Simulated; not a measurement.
Molecule: dichloro(dimethyl)silane, C2H6Cl2Si, net charge 0, singlet state. 
Coordinates optimised at B3LYP-D3(BJ)/def2-TZVP:
```xyz
11

C      1.3854    -1.5039    -0.2127
Si    -0.0233    -0.3285     0.0601
C     -1.5720    -1.1285     0.6940
Cl     0.5752     1.1190     1.4129
Cl    -0.4522     0.6172    -1.7303
H      1.1060    -2.2652    -0.9436
H      2.2631    -0.9743    -0.5841
H      1.6508    -1.9991     0.7234
H     -2.3596    -0.3877     0.8331
H     -1.9258    -1.8805    -0.0142
H     -1.3809    -1.6143     1.6529
```
Charge 0, spin multiplicity 1.

Property: atomisation energy (electronic, to ground-state atoms), in kcal/mol. Correlated levels leave the core frozen unless marked. Open shells are spin-unrestricted. No spin-orbit coupling. No relativistic terms. The coupled-cluster limit lacks core correlation, which all-electron functionals hold. CBS(X,Y): correlation extrapolated as X^-3; Hartree-Fock from the larger set. The bracket is a focal-point correction in the basis named.

```
level           program  atomisation energy (kcal/mol)
--------------  -------  -----------------------------
HF/6-31G*       unnamed                          732.2
HF/cc-pV(Q+d)Z  unnamed                          744.6
```

Problem. What does RI-MP2/CBS(cc-pV(T+d)Z,cc-pV(Q+d)Z)+[CCSD(T)-MP2]/cc-pV(T+d)Z give?

Solution. 972.4 kcal/mol, so HF/cc-pV(Q+d)Z differs from it by -227.8 kcal/mol.
